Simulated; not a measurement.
Values are calculated unless marked as measured or tabulated.
Species: the promethium ion Pm+. Configuration: [Kr] 4d10 4f5 5s2 5p5.5 6s1 5d0.5 (fractional occupations, a model configuration).

Code: a radial shooting solver on a logarithmic mesh with Libxc functionals. Model: Dirac Kohn-Sham, PBE, spin-unpolarised, spherical densities, point nucleus; open shells fill j = l - 1/2 first.

Energy parts (eV):
total: -272837.21
kinetic: 295062.99
electron-nucleus: -667188.84
Hartree: 105533.28
exchange-correlation: -6244.64

Orbitals (lengths in bohr, moments of r in powers of bohr; <r^-3> diverges for s and p1/2):
| orbital | occ. | eigenvalue (eV) | <r^-3> | <r> |
|---|---|---|---|---|
| 1s1/2 | 2 | -44988.39 | - | 0.02318 |
| 2s1/2 | 2 | -7316.878 | - | 0.09845 |
| 2p1/2 | 2 | -6928.828 | - | 0.08244 |
| 2p3/2 | 4 | -6368.562 | 8410 | 0.08896 |
| 3s1/2 | 2 | -1600.842 | - | 0.2601 |
| 3p1/2 | 2 | -1434.587 | - | 0.2498 |
| 3p3/2 | 4 | -1321.926 | 1742 | 0.2624 |
| 3d3/2 | 4 | -1033.219 | 289.4 | 0.2339 |
| 3d5/2 | 6 | -1008.805 | 260.3 | 0.2378 |
| 4s1/2 | 2 | -323.9239 | - | 0.5930 |
| 4p1/2 | 2 | -260.6978 | - | 0.6083 |
| 4p3/2 | 4 | -236.1364 | 380.7 | 0.6369 |
| 4d3/2 | 4 | -132.2207 | 52.92 | 0.6828 |
| 4d5/2 | 6 | -127.8580 | 47.03 | 0.6930 |
| 4f5/2 | 5 | -9.4525 | 5.652 | 1.031 |
| 4f7/2 | 0 | -8.9788 | 5.451 | 1.048 |
| 5s1/2 | 2 | -48.9161 | - | 1.437 |
| 5p1/2 | 2 | -31.9674 | - | 1.619 |
| 5p3/2 | 3.5 | -28.6491 | 50.78 | 1.709 |
| 5d3/2 | 0.5 | -7.9496 | 2.965 | 2.726 |
| 5d5/2 | 0 | -7.7123 | 2.577 | 2.786 |
| 6s1/2 | 1 | -8.5920 | - | 3.899 |

The highest occupied level is 5d3/2 at -7.950 eV. The configuration is held as typed, so some empty levels lie below it. Summed over all electrons, <r^2> = 61.29 bohr^2, which gives a Langevin (diamagnetic) susceptibility term of -48.5 x 10^-6 cm^3/mol.

Cost: the calculation behind this needed 0.21 s of wall time on one thread (processor not recorded).
